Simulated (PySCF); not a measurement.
Isomers of CH6OSi. Gas-phase values, no solvent. One relaxed conformer stands for each flexible species; it need not be the lowest. Strings in code marks are SMILES.

Method: PBE-D3(BJ)/def2-TZVP // r2SCAN-D4/def2-TZVP (PySCF). Delta-SCF ions had no search for a lower state. Excitations are Tamm–Dancoff values on a coarser integration grid. The basis has no diffuse functions, so Rydberg states are missing or too high.

```json
[
 {"species": "`OC[SiH3]` (H–O–C–Si torsion 60°)", "HOMO–LUMO gap (eV)": "5.65", "S1 excitation (TDA) (eV)": "5.78", "brightest of the four lowest singlets (TDA) (eV)": "7.10", "T1 excitation (TDA) (eV)": "5.47", "vertical ionisation energy (Delta-SCF) (eV)": "9.72"},
 {"species": "`CO[SiH3]`", "HOMO–LUMO gap (eV)": "6.09", "S1 excitation (TDA) (eV)": "6.18", "brightest of the four lowest singlets (TDA) (eV)": "7.86", "T1 excitation (TDA) (eV)": "5.91", "vertical ionisation energy (Delta-SCF) (eV)": "10.11"},
 {"species": "`C[SiH2]O` (C–Si–O–H torsion 70°)", "HOMO–LUMO gap (eV)": "6.54", "S1 excitation (TDA) (eV)": "6.66", "brightest of the four lowest singlets (TDA) (eV)": "7.55", "T1 excitation (TDA) (eV)": "6.35", "vertical ionisation energy (Delta-SCF) (eV)": "10.29"}
]
```
